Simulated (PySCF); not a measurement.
Isomers of C3H6S. All species are isolated molecules in the gas phase. One relaxed conformer stands for each flexible species; it need not be the lowest. Strings in code marks are SMILES.

The HOMO from two functionals at the same geometries (PBE0-D3(BJ)/def2-TZVP), both in PySCF: PBE-D3(BJ)/def2-TZVP and ωB97X-D3(BJ)/def2-TZVP. 

| species | PBE-D3(BJ)/def2-TZVP (eV) | ωB97X-D3(BJ)/def2-TZVP (eV) |
|---|---|---|
| `SC1CC1` (H–S–C–C torsion 37°) | -5.27 | -8.91 |
| `C(C)(C)=S` | -5.03 | -8.70 |
| `C(/C)=C\S` (C–C–S–H torsion 0°) | -5.14 | -8.52 |
| `C(=S)CC` (C–C–C–S torsion 120°) | -5.18 | -8.86 |
| `SC(=C)C` (C–C–S–H torsion 0°) | -5.34 | -8.77 |
| `S1CCC1` | -5.04 | -8.71 |

Over these rows, drawn at random from the members with no instability flagged (it was tested for open shells, ions and some series alone), PBE minus ωB97X-D3(BJ): mean +3.58 eV, from +3.38 eV to +3.68 eV.
